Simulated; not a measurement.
Two structures of C$_{2}$H$_{17}$NSi$_{4}$Zn, singlet, reached by relaxing down either side of one saddle point (PBE0-D4/def2-TZVP). Energies are electronic, without zero-point energy. Basis: def2-TZVPP and def2-QZVPP; cores frozen in the correlated methods. The 3s and 3p shells of Cu and Zn are frozen; filled d shells are correlated. Extrapolation: Hartree–Fock as exp(−7.88 √X), correlation as X^−2.97. First:

```csv
atom,x (Å),y (Å),z (Å)
Zn1,-1.3919,0.4998,-1.7642
C2,-3.1370,0.7045,-0.8780
C3,0.1274,0.6777,-2.9965
H4,-1.4546,-1.4545,0.1861
N5,-0.5733,-1.1870,-0.2357
Si6,0.6105,-0.4837,0.8773
Si7,1.0133,-1.8318,2.7548
Si8,2.6426,-0.2185,-0.2607
Si9,-0.1519,1.6109,1.5959
H10,-3.7378,-0.2052,-0.9885
H11,-3.7214,1.5291,-1.2934
H12,-3.0312,0.8927,0.1958
H13,-0.2043,0.9449,-4.0037
H14,0.8122,1.4647,-2.6663
H15,0.7071,-0.2472,-3.0771
H16,-0.2261,-1.9655,-0.7824
H17,1.6356,-3.1228,2.3481
H18,-0.2613,-2.1339,3.4646
H19,1.9313,-1.1329,3.6946
H20,3.7351,-0.2592,0.7499
H21,2.7225,1.0644,-1.0026
H22,2.8302,-1.3522,-1.2079
H23,-0.3623,2.5252,0.4416
H24,0.9025,2.1803,2.4792
H25,-1.4175,1.5003,2.3693
```

Second:

```xyz
25
angstrom
Zn -0.2121 -0.0325 -2.1103
C -3.0590 0.0803 -0.1689
C -1.0954 0.9877 -3.4825
H -2.2347 -0.5712 0.1226
N 0.6254 -1.0467 -0.8267
Si 1.1916 -0.5109 0.7073
Si 0.3755 -1.7856 2.5006
Si 3.5321 -0.4270 0.8802
Si 0.4159 1.6888 0.9899
H -3.4911 -0.2702 -1.1063
H -2.6999 1.1022 -0.2941
H -3.8207 0.0632 0.6101
H -1.5528 1.8785 -3.0461
H -0.3916 1.3070 -4.2536
H -1.8831 0.3999 -3.9587
H 0.8357 -2.0075 -1.0602
H 0.8124 -3.2074 2.3954
H -1.1143 -1.7667 2.5278
H 0.8758 -1.2446 3.7960
H 3.9482 0.0057 2.2444
H 4.0990 0.5348 -0.1078
H 4.1381 -1.7629 0.6129
H 0.0692 2.2185 -0.3688
H 1.4493 2.5858 1.5740
H -0.8138 1.7808 1.8230
```

(1) Which bonds change from the first to the second?

(2) Give the saddle point's structure and its height above each. (Judge from chemistry; the value comes from the calculation.)

No T1 diagnostic of these runs exceeds 0.015.

## Answers

(1) Si₄NH₁₁ ([NH2][Si]([SiH3])([SiH3])[SiH3]) + C₂H₆Zn ([CH3][Zn][CH3]) → CH₁₃NSi₄Zn ([CH3][Zn][NH][Si]([SiH3])([SiH3])[SiH3]) + CH₄; bonds formed: Zn1–N5, C2–H4; bonds broken: Zn1–C2, H4–N5.

(2) Computed: 31.04 kcal/mol above the first and 41.06 kcal/mol above the second (CCSD(T) at an estimated basis limit (MP2 extrapolated from triple and quadruple zeta, plus CCSD(T) − MP2 in triple zeta)).
| atom | x (Å) | y (Å) | z (Å) |
| --- | --- | --- | --- |
| Zn1 | -0.9282 | 0.1810 | -1.7872 |
| C2 | -2.7739 | 0.0592 | -0.5574 |
| C3 | -0.4261 | 1.1041 | -3.4252 |
| H4 | -1.5722 | -0.6898 | -0.2927 |
| N5 | -0.3349 | -1.1362 | -0.3129 |
| Si6 | 0.7497 | -0.5407 | 0.9132 |
| Si7 | 0.6919 | -1.7663 | 2.9105 |
| Si8 | 2.9642 | -0.4009 | 0.1552 |
| Si9 | 0.0766 | 1.6642 | 1.3527 |
| H10 | -3.4537 | -0.2314 | -1.3645 |
| H11 | -2.8603 | 1.1400 | -0.4017 |
| H12 | -3.1649 | -0.4057 | 0.3546 |
| H13 | -0.7977 | 2.1312 | -3.4173 |
| H14 | 0.6600 | 1.1293 | -3.5363 |
| H15 | -0.8477 | 0.5994 | -4.2978 |
| H16 | -0.2118 | -2.1069 | -0.5797 |
| H17 | 1.1265 | -3.1730 | 2.6799 |
| H18 | -0.6862 | -1.7932 | 3.4745 |
| H19 | 1.6052 | -1.1528 | 3.9142 |
| H20 | 3.8544 | 0.1488 | 1.2148 |
| H21 | 3.0421 | 0.4874 | -1.0389 |
| H22 | 3.4743 | -1.7451 | -0.2366 |
| H23 | -0.1314 | 2.3738 | 0.0527 |
| H24 | 1.1398 | 2.3815 | 2.1062 |
| H25 | -1.1961 | 1.7424 | 2.1200 |

The step is the kind of exchange with an N–H group that builds nitride films in atomic layer and chemical vapour deposition. Here a small cluster stands in for the surface site.

Labels in which every atom is bracketed show which atoms are joined, not bond orders.

For scale, one of the runs: CCSD(T)/def2-TZVPP, 563 basis functions, launched by `dft run in.yaml --threads 11 --pin off --events-out ev --progress --plain --max-ram 174080MiB --backend cuda --devices 0, --max-vram 75GiB`. Hardware: 11 CPU threads of an AMD EPYC 7R13 and one NVIDIA H100, shared host. Wall time 44 s; peak host memory 1.6 GiB.
